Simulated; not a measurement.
Tetraethynylporphyrin complexes: PBE0-D4/def2-SVP single points on relaxed structures, gas phase. Core potentials for Ru, no spin–orbit coupling. HOMO and LUMO are taken over both spins. Binding counts from free atoms in the multiplicity of their measured ground term, without zero-point energy. Singlets are spin-restricted. Sets without diffuse functions give affinities that are too small. The spins of the ions were chosen, not always searched. Names give formal oxidation states. A dash marks a value that wasn't run or was left out as unsound. The structures are stationary points that may keep the symmetry of their start. Remarks come from the PBE and PBE0 runs and from stability tests at other levels; not every state was tested. HOMO above LUMO (over both spins in singlets and doublets, within one spin in higher multiplets; at PBE or PBE0), or a gap under 0.15 eV within one spin, warns that the state may not be the lowest or that an electron is smeared out.

```csv
species,atoms,state,geometry,HOMO (eV),LUMO (eV),gap (eV),vertical EA (eV),binding per atom (eV),lowest of the spins relaxed,point group (within 0.1 Å),remarks
Ni tetraethynylporphyrin (C28H12N4Ni),45,singlet,PBE-D4/def2-SVP,-5.77,-2.91,2.86,–,5.78,"singlet, of singlet/triplet",D4h,"restricted SCF unstable in HF, gap within one spin near zero at PBE or PBE0 (-1 doublet), HOMO above LUMO (-1 doublet), spin-contaminated (⟨S²⟩ up to 1.18) (-1 doublet)"
Co tetraethynylporphyrin (C28H12CoN4),45,doublet; reduced ion triplet,PBE-D4/def2-SVP,-5.74,-2.88,2.86,1.88,5.78,"doublet, of doublet/quartet",D4h,"gap within one spin near zero at PBE or PBE0 (-1 triplet), HOMO above LUMO (-1 triplet)"
MnN tetraethynylporphyrin (C28H12MnN5),46,singlet,r2SCAN-D4/def2-SVP,-5.81,-2.98,2.83,1.98,5.69,–,–,"restricted SCF unstable in HF, gap within one spin near zero at PBE or PBE0 (-1 doublet), HOMO above LUMO (-1 doublet), spin-contaminated (⟨S²⟩ up to 2.64) (triplet)"
MnCl tetraethynylporphyrin (C28H12ClMnN4),46,quintet; reduced ion quartet,PBE-D4/def2-SVP,-5.71,-3.27,2.44,–,5.70,–,–,"gap within one spin near zero at PBE or PBE0 (-1 quartet), spin-contaminated (⟨S²⟩ up to 4.79) (-1 quartet), spin-contaminated (⟨S²⟩ up to 2.37) (triplet)"
RuCO tetraethynylporphyrin (C29H12N4ORu),47,singlet,PBE-D4/def2-SVP,-5.87,-2.98,2.89,1.99,5.83,"singlet, of singlet/triplet",C4v,"restricted SCF unstable in HF, gap within one spin near zero at PBE or PBE0 (-1 doublet), HOMO above LUMO (-1 doublet), gap within one spin near zero at PBE or PBE0 (triplet)"
```

The gap (eV) runs from 2.44 (MnCl tetraethynylporphyrin) to 2.89 (RuCO tetraethynylporphyrin). The vertical EA (eV) runs from 1.88 (Co tetraethynylporphyrin) to 1.99 (RuCO tetraethynylporphyrin).

Cost: 19 of the runs behind this (inputs of 45 to 47 atoms) needed 7 to 68 s of wall time each (median 20 s), on one NVIDIA H100 GPU, with 2 to 4 threads of AMD EPYC 7R13. Of these: PBE0-D4/def2-SVP single point (13 runs, 45 to 47 atoms), 7 to 39 s each on one NVIDIA H100 GPU, with 2 to 4 threads; PBE-D4/def2-SVP relaxation (4 runs, 45 to 47 atoms), 29 to 68 s each on one NVIDIA H100 GPU, with 2 to 4 threads; r2SCAN-D4/def2-SVP relaxation (46 atoms), 62 s on one NVIDIA H100 GPU, with 2 threads. Launch command of the longest: `dft run in.yaml --threads 2 --pin off --events-out ev --progress --plain --max-ram 32768MiB --backend cuda --devices 0, --max-vram 18GiB`. Each time covers all that its run computed. The hosts and some GPUs were shared, and the program was a development build.
